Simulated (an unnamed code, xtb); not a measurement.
One start relaxed at several levels (xtb for GFN2-xTB, else the unnamed code in def2-TZVP; correlated levels with the program's default frozen cores; the unnamed code runs restricted): disilylmethane (intended: SMILES [SiH3]C[SiH3]), flat 2D drawing taken as the geometry.

```xyz
11

Si    -0.1000     1.3966    -1.2821
C      0.0002    -0.0003     0.0001
Si     0.1004    -1.3971     1.2823
H     -0.1774     2.4761    -2.2729
H      1.2915     1.1442    -1.6659
H     -1.4913     1.6491    -0.8983
H     -1.0357     0.1877     0.2859
H      1.0357    -0.1881    -0.2855
H      0.1777    -2.4744     2.2712
H      1.4917    -1.6495     0.8985
H     -1.2931    -1.1443     1.6666
```
Charge 0, spin multiplicity 1.

MP2 started from a stationary point reached with B3LYP (VWN5)/def2-TZVP. The start has about D2h symmetry, which a relaxation tends to keep; saddle points are then followed down their imaginary modes, and whether a run stops on one can hang on numerical noise. Bonds are judged by distance (1.2 times the sum of covalent radii, 1.32 for bridging hydrogen, 1.5 where pieces are held stiffly; atoms across a flat four-ring of two O, N, S or halogen bridges, and doubly bridged s-block atoms, are not joined).

```
level                                                                                first stationary point  lowering from it (kcal/mol)  final structure  point group  C–Si bonds (Å)  C–H bonds (Å)  Si–H bonds (Å)  lowest mode (cm⁻¹)  rough cost (core-s, shared machine)
------------  ---------------------------------------------------------------------------------------------  ---------------------------  ---------------  -----------  --------------  -------------  --------------  ------------------  -----------------------------------
GFN2-xTB                                                                                            minimum                          0.0       same bonds          C2v           1.899          1.091  1.464 to 1.467                 102                                    -
PBE           saddle of order 4 or more (1665i, 1105i, 916i, 789i, 30i cm⁻¹; values under 40i may be noise)                        187.6       same bonds          C2v           1.885          1.102  1.496 to 1.497                  74                                  400
B3LYP (VWN5)                                               saddle of order 4, 1588i, 1151i, 949i, 879i cm⁻¹                        199.1       same bonds          C2v           1.881          1.095           1.484                  80                                  500
MP2                                                        saddle of order 4, 1509i, 1082i, 986i, 786i cm⁻¹                        205.8       same bonds          C2v               …          1.095               …                  77      1000 (from a pre-relaxed start)
```

Estimate the withheld MP2 entries.


- MP2, C–Si bonds (Å): 1.875
- MP2, Si–H bonds (Å): 1.480

GFN2-xTB: The run left the plane of its flat start without a push: numerical noise or an electronic solution of lower symmetry broke it.
PBE, B3LYP (VWN5), MP2: So large a drop along so stiff a mode may mean that the electronic configuration changes on the way.
